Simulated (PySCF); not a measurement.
Isomers of C5H3N3S, one GFN2-xTB conformer each. Single-point energies are computed at PBE0/pcSseg-1 (PySCF, gas phase, no added dispersion term), electronic only.

| SMILES | GFN2-xTB relative energy (kcal/mol) |
| --- | --- |
| [H]/N=C\c1cnsc1C#N | 9.1 |
| N#C/C=C/c1cnsn1 | 0.0 |
| [H]/N=C\c1nscc1C#N | 9.0 |
| C=Cc1nc(C#N)ns1 | 0.3 |
| C#Cc1nsc(N=C)n1 | 16.5 |

Conformers: `[H]/[N:9]=[CH:8]\[c:7]1[c:3]([C:2]#[N:1])[s:4][n:5][cH:6]1` with C6–C7–C8–N9 180°; `[N:1]#[C:2]/[CH:3]=[CH:4]/[c:5]1[cH:6][n:7][s:8][n:9]1` with C3–C4–C5–C6 180°; `[H]/[N:9]=[CH:8]\[c:7]1[c:3]([C:2]#[N:1])[cH:4][s:5][n:6]1` with N6–C7–C8–N9 0°; `[CH2:1]=[CH:2][c:3]1[n:4][c:5]([C:6]#[N:7])[n:8][s:9]1` with C1–C2–C3–N4 180°; `[CH:1]#[C:2][c:3]1[n:4][s:5][c:6]([N:7]=[CH2:8])[n:9]1` with S5–C6–N7–C8 136°.

**Question.** What does PBE0/pcSseg-1 give for the same structures?

**Answer.** 
```
            SMILES  PBE0/pcSseg-1 E (Eh)  PBE0/pcSseg-1 (kcal/mol)  GFN2-xTB (kcal/mol)  point group
[H]/N=C\c1nscc1C#N            -754.11737                       0.0                  9.0           Cs
   N#C/C=C/c1cnsn1            -754.11575                       1.0                  0.0           Cs
   C=Cc1nc(C#N)ns1            -754.11474                       1.7                  0.3           Cs
[H]/N=C\c1cnsc1C#N            -754.11230                       3.2                  9.1           Cs
   C#Cc1nsc(N=C)n1            -754.05556                      38.8                 16.5           C1
```

GFN2-xTB puts N#C/C=C/c1cnsn1 lowest instead; measured from each level's own lowest isomer, the values differ by up to 22.3 kcal/mol (C#Cc1nsc(N=C)n1: 16.5 against 38.8). As drawn, the lowest has a C≡N group and an N–H bond, which the highest lacks; the highest has a C≡C bond, which the lowest lacks. Neighbours under 2.5 kcal/mol apart ([H]/N=C\c1nscc1C#N and N#C/C=C/c1cnsn1; N#C/C=C/c1cnsn1 and C=Cc1nc(C#N)ns1; C=Cc1nc(C#N)ns1 and [H]/N=C\c1cnsc1C#N) can change places with a better method, another conformer or zero-point energy.

**Question.** Which frontier levels, dipoles and rotational constants go with these structures?

**Answer.** 
```json
{"SMILES": "[H]/N=C\\c1nscc1C#N", "HOMO (eV, PBE0/pcSseg-1)": "-8.06", "LUMO (eV)": "-2.50", "dipole (D)": "4.75", "A, B, C (MHz)": "1730, 1475, 796.1"}
{"SMILES": "N#C/C=C/c1cnsn1", "HOMO (eV, PBE0/pcSseg-1)": "-7.76", "LUMO (eV)": "-2.88", "dipole (D)": "3.36", "A, B, C (MHz)": "6330, 625.5, 569.2"}
{"SMILES": "C=Cc1nc(C#N)ns1", "HOMO (eV, PBE0/pcSseg-1)": "-7.97", "LUMO (eV)": "-2.84", "dipole (D)": "6.39", "A, B, C (MHz)": "3964, 911.7, 741.2"}
{"SMILES": "[H]/N=C\\c1cnsc1C#N", "HOMO (eV, PBE0/pcSseg-1)": "-8.11", "LUMO (eV)": "-3.08", "dipole (D)": "3.03", "A, B, C (MHz)": "2123, 1423, 852.1"}
{"SMILES": "C#Cc1nsc(N=C)n1", "HOMO (eV, PBE0/pcSseg-1)": "-7.17", "LUMO (eV)": "-2.25", "dipole (D)": "2.97", "A, B, C (MHz)": "2899, 1021, 764.2"}
```

Run times: 5 timed runs behind this (PBE0/pcSseg-1 NMR shielding; inputs of 12 atoms) took 25 to 56 s of wall time each (median 42 s), on one thread of various Arm Neoverse and Intel Xeon processors. The hosts were shared, so the times are rough.
